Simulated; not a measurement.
All-electron atom: Tm in [Xe] 4f13 6s2. All-electron calculation, Dirac Kohn-Sham, PBEsol, spin-unpolarised, spherical densities, finite nucleus; open shells are shared between the two j in proportion to 2j + 1; Fermi nuclear charge, rms radius 5.2256 fm. Program: a radial shooting solver on a logarithmic mesh with Libxc functionals.

Radial electron density D(r) = 4 pi r^2 rho(r):

| r (bohr) | D(r) (e/bohr) |
|---|---|
| 0.0009955 | 5.709 |
| 0.00136 | 9.315 |
| 0.001858 | 14.92 |
| 0.002518 | 23.03 |
| 0.00344 | 34.77 |
| 0.0047 | 50.11 |
| 0.006421 | 67.84 |
| 0.008772 | 84.55 |
| 0.01198 | 94.82 |
| 0.01637 | 94.49 |
| 0.02219 | 87.23 |
| 0.03031 | 86.25 |
| 0.04141 | 103.1 |
| 0.05657 | 122.7 |
| 0.07729 | 115.2 |
| 0.1056 | 95.39 |
| 0.1442 | 105.2 |
| 0.1955 | 106.4 |
| 0.2671 | 65.53 |
| 0.3649 | 54.46 |
| 0.4985 | 61.55 |
| 0.681 | 38.54 |
| 0.9303 | 19.21 |
| 1.271 | 11.68 |
| 1.723 | 5.563 |
| 2.353 | 1.835 |
| 3.215 | 0.8485 |
| 4.392 | 0.4934 |
| 6 | 0.1614 |
| 8.197 | 0.02302 |
| 11.2 | 0.001179 |

D(r) has 4 maxima, at r = 0.0138, 0.0618, 0.172, 0.464 bohr, and minima at 0.0267, 0.112, 0.329 bohr, inside which lie 2.01, 11.12, 29.60 electrons.

Timing: the calculation behind this took 0.48 s of wall time on one thread of Intel Xeon Platinum 8259CL. The host was shared with other jobs.
